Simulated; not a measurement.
One start relaxed at several levels (unnamed code in def2-TZVPD with def2 ECPs; no orbitals frozen; the program runs unrestricted): [NbH4]−, multiplicity 3.

```xyz
5

Nb     0.0306    -0.0339     0.0238
H     -0.0141    -0.0231     1.9117
H      1.7884     0.0351    -0.6191
H     -0.9366     1.6286    -0.6836
H     -0.8682    -1.6067    -0.6329
```
Charge -1, spin multiplicity 3.

MP2 started from a stationary point reached with r2SCANh/def2-TZVPD with def2 ECPs; CCSD(T) started from a stationary point reached with r2SCANh/def2-TZVPD with def2 ECPs. Bonds are judged by distance (1.2 times the sum of covalent radii, 1.32 for bridging hydrogen, 1.5 where pieces are held stiffly; atoms across a flat four-ring of two O, N, S or halogen bridges, and doubly bridged s-block atoms, are not joined).

The multiplicity alone is fixed; the levels may sit in different spatial states.

```json
[
 {"level": "r2SCANh", "first stationary point": "minimum", "lowering from it (kcal/mol)": "0.0", "final structure": "same bonds, tetrahedral", "point group": "Td", "Nb–H bonds (Å)": "1.835", "lowest mode (cm⁻¹)": "467", "rough cost (core-s, shared machine)": "40"},
 {"level": "CAM-B3LYP", "first stationary point": "minimum", "lowering from it (kcal/mol)": "0.0", "final structure": "same bonds, tetrahedral", "point group": "Td", "Nb–H bonds (Å)": "1.845", "lowest mode (cm⁻¹)": "473", "rough cost (core-s, shared machine)": "30"},
 {"level": "MP2", "first stationary point": "minimum", "lowering from it (kcal/mol)": "0.0", "final structure": "same bonds, tetrahedral", "point group": "Td", "Nb–H bonds (Å)": "1.826", "lowest mode (cm⁻¹)": "456", "rough cost (core-s, shared machine)": "40 (from a pre-relaxed start)"},
 {"level": "CCSD(T)", "first stationary point": "minimum", "lowering from it (kcal/mol)": "0.0", "final structure": "same bonds, tetrahedral", "point group": "Td", "Nb–H bonds (Å)": "1.843", "lowest mode (cm⁻¹)": "455", "rough cost (core-s, shared machine)": "1000 (from a pre-relaxed start)"}
]
```

No other multiplicity that converged ends lower. Spin–orbit coupling is left out, which matters for heavy atoms.
r2SCANh: At the end point <S²> = 2.02.
CAM-B3LYP: At the end point <S²> = 2.01.
MP2, CCSD(T): At the end point <S²> of the reference = 2.02.
CCSD(T): Frozen orbitals beyond the core potentials: 0.
